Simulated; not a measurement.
Reactions of `BN[SiH](O)F`.

Gas-phase electronic energies from the program, PBE0-D4/def2-TZVP geometries. CBS: MP2 limit from def2 TZ/QZ plus the TZ coupled-cluster correction, frozen cores. This one scheme is used for every species. Functionals use def2-TZVPP. B3LYP here is the variant with VWN-RPA as its local correlation; programs differ in this. For Se outer-core shells are correlated without core-valence functions, which leaves a few kJ/mol of doubt a bond. Scalar relativity is left out up to krypton. Each species was taken in one conformer, which may not be the lowest.

```json
{"reaction": "`BN[SiH](O)F` + `BO` → `BO[SiH](O)F` + `BN`", "ωB97X-V (eV)": "-0.46", "B3LYP-D4 (eV)": "-0.48"}
{"reaction": "`BN[SiH](O)F` + H₂Se → `O[SiH](F)[SeH]` + `BN`", "ωB97X-V (eV)": "-0.03", "B3LYP-D4 (eV)": "-0.04"}
{"reaction": "`BN[SiH](O)F` + `F[SiH3]` → `O[SiH](F)[SiH2]F` + `BN`", "ωB97X-V (eV)": "0.85", "B3LYP-D4 (eV)": "0.84"}
{"reaction": "`BN[SiH](O)F` + `C[SiH](N)O` → `C[Si@H](O)N[Si@@H](O)F` + `BN`", "ωB97X-V (eV)": "-0.30", "B3LYP-D4 (eV)": "-0.32"}
{"reaction": "`BN[SiH](O)F` + `N[SiH2][SiH](O)F` → `BN[SiH](F)F` + `N[SiH2][SiH](O)O`", "ωB97X-V (eV)": "0.01", "B3LYP-D4 (eV)": "0.01"}
{"reaction": "`BN[SiH](O)F` + `CN[SiH2]O` → `CN([SiH2]O)[SiH](O)F` + `BN`", "ωB97X-V (eV)": "-0.17", "B3LYP-D4 (eV)": "-0.19"}
{"reaction": "`BN[SiH](O)F` → `N[SiH2]OBF`", "ωB97X-V (eV)": "0.00", "B3LYP-D4 (eV)": "-0.01"}
{"reaction": "`BN[SiH](O)F` + `B1C=C1` → `BC1=CB1` + `N[SiH](O)F`", "ωB97X-V (eV)": "0.87", "B3LYP-D4 (eV)": "0.85"}
{"reaction": "`BN[SiH](O)F` + `CNC` → `BN(C)C` + `N[SiH](O)F`", "ωB97X-V (eV)": "-0.27", "B3LYP-D4 (eV)": "-0.28"}
{"reaction": "`BN[SiH](O)F` + `C=CS` → `BC(=C)S` + `N[SiH](O)F`", "ωB97X-V (eV)": "1.10", "B3LYP-D4 (eV)": "1.11"}
```

Problem. Give the CCSD(T)/CBS values in the same order. (An estimate is asked.)

Solution. The calculation gave: -0.46, -0.03, 0.93, -0.28, 0.00, -0.17, 0.06, 0.82, -0.30, 1.08 eV.

Largest T1 diagnostic: 0.014, for `BO`.

Wall times of runs on species here (3 to 15 atoms): PBE0-D4/def2-TZVPP single point (23 runs), 0.55 to 7.5 s each on 2 to 4 threads, plus one NVIDIA H100 GPU for 2 of the runs; PBE0-D4/def2-TZVP vibrational analysis (19 runs), 4.5 s to 5 min each on 2 to 4 threads. They ran on various AMD EPYC, Arm Neoverse and Intel Xeon processors (where recorded). Some hosts and some GPUs were shared, and the program was a development build.
